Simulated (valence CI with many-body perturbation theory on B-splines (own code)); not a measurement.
The 71-electron sequence from Lu to At14+

Method: relativistic CI+MBPT: three valence electrons over a frozen Dirac-Fock core [Xe] 4f14, radial functions for each j: 9 s, 9 p, 10 d, 8 f, 5 g, 3 h, 1 i, with the one-electron correlation potential Σ1, the two-electron term Σ2, the three-electron term Σ3, Breit, model QED; selected CI, second order for the rest (own B-spline code, finite nucleus). Basis and details of the method differ along the sequence, and some ions are missing.

Excitation energies in eV above the lowest level of each ion. Labels name the leading LS component, so a column can jump where levels mix; a blank means that no level of the computed list carries the label, and where several do, the lowest of them is shown. The ionisation energies from NIST are mostly theoretical or semi-empirical. By estimate, terms of the open shell hold to 2 to 4 % up to charges of about 25 and to about 1 % beyond; near the neutral end and where shells cross, configurations can be misplaced by 0.1 to 0.6 eV.

| Ion | Lowest level | IE (eV) | IE, NIST (eV) | 5d3 4P_3/2 | 5d3 4F_9/2 | 5d3 4P_1/2 | 5d3 4P_5/2 | 5d3 2D_3/2 | 5d3 2H_11/2 | 5d3 2D_5/2 |
| --- | --- | --- | --- | --- | --- | --- | --- | --- | --- | --- |
| Lu | 5d 6s2 2D_3/2 | 5.4885 | 5.42587 |  |  |  |  |  |  |  |
| Hf+ | 5d 6s2 2D_3/2 | 14.329 | 14.61 ± 0.04 | 3.148 | 2.596 | 3.102 |  |  |  |  |
| Ta2+ | 5d3 4F_3/2 | 24.098 | 23.1 ± 1.6 | 1.643 | 0.8340 | 1.628 | 1.615 |  | 2.194 |  |
| W3+ | 5d3 4F_3/2 | 37.938 | 38.2 ± 0.4 | 1.329 | 1.147 | 1.518 | 2.181 | 5.592 | 2.772 | 2.899 |
| Re4+ | 5d3 4F_3/2 | 53.549 | 51.9 ± 1.9 | 1.602 | 1.477 | 1.839 | 2.652 | 2.940 | 3.363 | 3.645 |
| Os5+ | 5d3 4F_3/2 | 70.766 | 70.1 ± 2 | 1.854 | 1.819 | 2.145 | 3.142 | 3.525 | 3.985 | 4.355 |
| Ir6+ | 5d3 4F_3/2 | 89.481 | 89 ± 2 | 2.112 | 2.173 | 2.461 | 3.661 | 4.140 | 4.644 | 5.083 |
| Pt7+ | 5d3 4F_3/2 | 109.63 | 109 ± 2.1 | 2.388 | 2.543 | 2.795 | 4.211 | 4.798 | 5.349 | 5.843 |
| Au8+ | 5d3 4F_3/2 | 131.16 | 130.1 ± 2.2 | 2.687 |  | 3.153 | 4.795 | 5.507 | 6.106 | 6.642 |
| Hg9+ | 5d3 4F_3/2 | 154.03 | 153 ± 2.2 | 3.015 |  | 3.539 | 5.413 | 6.272 | 6.918 | 7.479 |
| Tl10+ | 5d3 4F_3/2 | 178.22 | 177 ± 2.4 | 3.375 | 6.324 | 3.955 | 6.066 | 7.098 | 7.791 | 8.352 |
| Pb11+ | 5d3 4F_3/2 | 203.71 | 203 ± 2.5 | 3.768 | 7.192 | 4.402 | 6.752 | 7.989 | 8.728 | 9.260 |
| Bi12+ | 5d3 4F_3/2 | 230.48 | 229 ± 3 | 4.196 | 8.131 | 4.884 | 7.470 | 8.947 | 9.732 | 10.21 |
| At14+ | 5d3 4F_3/2 | 287.8 | 287 ± 3 | 5.168 | 10.23 | 5.956 | 9.004 | 15.85 | 11.95 | 12.30 |

Does the computed ground configuration or its J change in this range?

Yes, from 5d 6s2 2D_3/2 in Hf+ to 5d3 4F_3/2 in Ta2+.

Shares of the ionisation energy in eV, for some of the ions:

```json
{"Ion": "Lu", "Σ1": "0.539", "Σ2": "-0.0228", "Σ3": "-0.00323", "Breit": "0.00804", "QED": "0.0121"}
{"Ion": "Ta2+", "Σ1": "1.09", "Σ2": "0.488", "Σ3": "-0.00302", "Breit": "0.00464", "QED": "0.00469"}
{"Ion": "Re4+", "Σ1": "1.43", "Σ2": "0.710", "Σ3": "-0.00229", "Breit": "-0.00264", "QED": "0.00924"}
{"Ion": "Ir6+", "Σ1": "1.61", "Σ2": "0.823", "Σ3": "-0.00111", "Breit": "-0.0179", "QED": "0.0136"}
{"Ion": "Au8+", "Σ1": "1.74", "Σ2": "0.892", "Σ3": "0.000820", "Breit": "-0.0401", "QED": "0.0182"}
{"Ion": "Tl10+", "Σ1": "1.84", "Σ2": "0.939", "Σ3": "0.00276", "Breit": "-0.0676", "QED": "0.0230"}
{"Ion": "Bi12+", "Σ1": "1.93", "Σ2": "0.977", "Σ3": "0.00434", "Breit": "-0.101", "QED": "0.0282"}
```

Cost: 14 timed runs behind this needed 1.7 to 4.4 min of wall time each (median 2.7 min), on one thread of Intel Xeon Platinum 8488C (Sapphire Rapids) or Intel Xeon at 2.3 GHz. The hosts were shared with other jobs.
